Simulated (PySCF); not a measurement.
C4H6O3. Atoms are numbered in the order given.

```xyz
13

C      2.1381    -0.1774     0.3780
C      0.9797    -0.3850    -0.5858
C     -0.0498    -1.4388    -0.1275
O     -1.0614    -0.6569     0.5106
C     -0.9626     0.6441     0.0913
O     -1.7530     1.5083     0.3451
O      0.1705     0.8073    -0.6579
H      1.7636    -0.0162     1.4093
H      2.7363     0.7053     0.0808
H      2.8013    -1.0659     0.3812
H      1.3505    -0.5918    -1.6101
H     -0.4964    -1.9949    -0.9801
H      0.3634    -2.1632     0.6015
```

Geometry optimised at PBE-D3(BJ)/def2-SVP. One conformer was computed; it need not be the lowest.

Method: PySCF with PBE/def2-TZVP.

ESP charges are fitted to the potential on shells at 1.4 to 2.0 van der Waals radii. Atomic charges (e):

| atom | Mulliken | ESP fit | IAO | meta-Löwdin |
|---|---|---|---|---|
| C1 | -0.39 | -0.59 | -0.44 | -0.36 |
| C2 | 0.08 | 0.35 | 0.07 | 0.10 |
| C3 | -0.05 | -0.10 | [?] | -0.03 |
| O4 | -0.18 | -0.31 | -0.33 | -0.32 |
| C5 | 0.24 | 0.73 | [?] | 0.60 |
| O6 | -0.24 | -0.48 | [?] | -0.41 |
| O7 | -0.18 | -0.38 | -0.33 | -0.33 |
| H8 | 0.14 | 0.18 | [?] | 0.12 |
| H9 | 0.14 | 0.19 | [?] | 0.13 |
| H10 | 0.12 | 0.14 | [?] | 0.12 |
| H11 | 0.10 | 0.05 | [?] | 0.12 |
| H12 | 0.11 | 0.09 | 0.15 | 0.12 |
| H13 | 0.12 | 0.13 | 0.16 | 0.13 |

Task: Complete the blanks. (An estimate is asked for; the answer gives what the named calculation found.)

Result: 
- C3, IAO: -0.09
- C5, IAO: 0.61
- O6, IAO: -0.42
- H8, IAO: 0.15
- H9, IAO: 0.16
- H10, IAO: 0.15
- H11, IAO: 0.15

Task: Give the Mayer and Wiberg (Löwdin basis) orders of the bonds. (The exact figures need the calculation; the answer reports its results.)

Result: 
```
bond    Mayer  Wiberg
------  -----  ------
C1–C2    1.00    1.28
C2–C3    0.98    1.15
C3–O4    1.00    1.40
O4–C5    1.14    1.60
C5–O6    2.18    2.75
C2–O7    0.96    1.33
C5–O7    1.16    1.60
C1–H8    0.96    0.89
C1–H9    0.96    0.89
C1–H10   0.95    0.89
C2–H11   0.94    0.83
C3–H12   0.94    0.88
C3–H13   0.95    0.87
```
